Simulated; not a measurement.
A set of 12 reactions (ligand exchange), with CCSD(T)/CBS values in kJ/mol:

| reaction | ΔE |
| --- | --- |
| `O[SiH2][O][GeH2][OH]` + H–F → `O[SiH2]F` + `[OH][GeH2][OH]` | -22.3 |
| `B[SiH](F)Cl` + `C[SeH]` → `C[Se][SiH](F)Cl` + BH₃ | -84.8 |
| `[NH2][AlH][AlH2]` + `O[SiH](O)O` → `O[SiH](O)[O][AlH2]` + `[NH2][AlH2]` | -162.8 |
| `F[Si](F)(F)[GeH3]` + HBr → `F[Si](F)(F)Br` + GeH₄ | -77.9 |
| `NC([TeH])[SiH2]F` + `C=C(S)S` → `C=C(S)S[SiH2]F` + `NC[TeH]` | -49.7 |
| `C[S][Ti]([Cl])([Cl])[Cl]` + HBr → `[Cl][Ti]([Cl])([Cl])[Br]` + CH₃SH | -45.1 |
| `B[SiH](N)F` + `[SH][InH2]` → `B[SiH](F)[S][InH2]` + NH₃ | -48.9 |
| `[Cl][SnH2][Si](Cl)(Cl)Cl` + `O[SiH3]` → `[SiH3]O[Si](Cl)(Cl)Cl` + `[Cl][SnH3]` | -101.5 |
| `CBNC` + H₂S → `CNBS` + CH₄ | -68.2 |
| `CC[O][AlH2]` + `N[SiH2][GeH3]` → `[AlH2][NH][SiH2][GeH3]` + `CCO` | 28.2 |
| `BOC(F)Cl` + `C=C[NH][GeH3]` → `B[N]([GeH3])C=C` + `OC(F)Cl` | -25.2 |
| `OC#[C][GeH3]` + `CN[SiH2]O` → `C[N]([GeH3])[SiH2]O` + `C#CO` | 12.6 |

Calculated with an electronic-structure code (gas phase, PBE0-D4/def2-TZVP geometries, no zero-point term in ΔE). CCSD(T)/CBS is the MP2 limit (def2-TZVPP, def2-QZVPP) plus CCSD(T) − MP2 in def2-TZVPP, frozen cores. This one scheme is used for every species. Functionals use def2-TZVPP. B3LYP here is the variant with VWN-RPA as its local correlation; programs differ in this. def2 core potentials past Kr. For Br, Ge, In, Se, Sn, Te, Ti outer-core shells are correlated without core-valence functions, which leaves a few kJ/mol of doubt a bond. Scalar relativity is left out up to krypton. Each species was taken in one conformer, which may not be the lowest. Close contacts that the SMILES don't draw, and that count in the energies: S···B 2.09 Å in `B[SiH](F)[S][InH2]`.

(1) Give the mean, mean absolute and largest difference (level minus CCSD(T)/CBS, kJ/mol) for: PBE-D4, PBE0-D4, B3LYP-D4, ωB97X-V, B2PLYP, PBE, r2SCAN, B3LYP, MP2/def2-TZVPP, CCSD/def2-TZVPP, HF/def2-QZVPP, MP2/def2-QZVPP, SCS-MP2/def2-QZVPP, MP2/CBS(def2). (Best estimate.)

The largest T1 diagnostic in the set is 0.026, for `C[S][Ti]([Cl])([Cl])[Cl]` (customary mark 0.02).

CCSD(T)/CBS is a level of theory with its own doubt, and the functionals carry their triple-zeta basis error, so these figures describe this set and don't rank the functionals.

Results:

(1) The calculation gave: 
| level | mean | mean absolute | largest |
| --- | --- | --- | --- |
| PBE-D4 | 4.6 | 9.6 | 22.5 |
| PBE0-D4 | 2.8 | 5.4 | 16.8 |
| B3LYP-D4 | 3.1 | 5.0 | 24.1 |
| ωB97X-V | 1.8 | 5.0 | 18.0 |
| B2PLYP | 2.0 | 6.7 | 23.8 |
| PBE | 5.9 | 10.6 | 24.4 |
| r2SCAN | 0.1 | 4.5 | -8.9 |
| B3LYP | 5.4 | 9.7 | 38.0 |
| MP2/def2-TZVPP | -3.3 | 4.0 | -11.4 |
| CCSD/def2-TZVPP | 1.9 | 5.2 | 23.2 |
| HF/def2-QZVPP | 3.5 | 22.2 | 100.7 |
| MP2/def2-QZVPP | -4.0 | 4.4 | -12.9 |
| SCS-MP2/def2-QZVPP | -1.7 | 5.0 | -13.1 |
| MP2/CBS(def2) | -4.3 | 5.1 | -15.6 |

Wall-clock times of runs on species here (2 to 14 atoms): PBE-D4/def2-TZVPP single point (47 runs), 0.2 to 9.5 s each on 2 to 8 threads, plus one NVIDIA H100 GPU for 4 of the runs; B3LYP-D4/def2-TZVPP single point (47 runs), 0.25 to 12 s each on 2 to 8 threads, plus one NVIDIA H100 GPU for 4 of the runs; wB97X-V/def2-TZVPP single point (47 runs), 0.4 to 16 s each on 2 to 8 threads, plus one NVIDIA H100 GPU for 4 of the runs; MP2/def2-QZVPP single point (35 runs), 3.2 to 45 s each on 2 to 8 threads, plus one NVIDIA H100 GPU for 5 of the runs; PBE0-D4/def2-TZVP relaxation (47 runs), 0.6 s to 1.7 min each on 2 to 8 threads, plus one NVIDIA H100 GPU for 6 of the runs; PBE0-D4/def2-TZVP vibrational analysis (39 runs), 1.2 s to 5.1 min each on 2 to 8 threads. They ran on various AMD EPYC, Arm Neoverse and Intel Xeon processors (where recorded). Some hosts and some GPUs were shared with other jobs. The program was a development build.
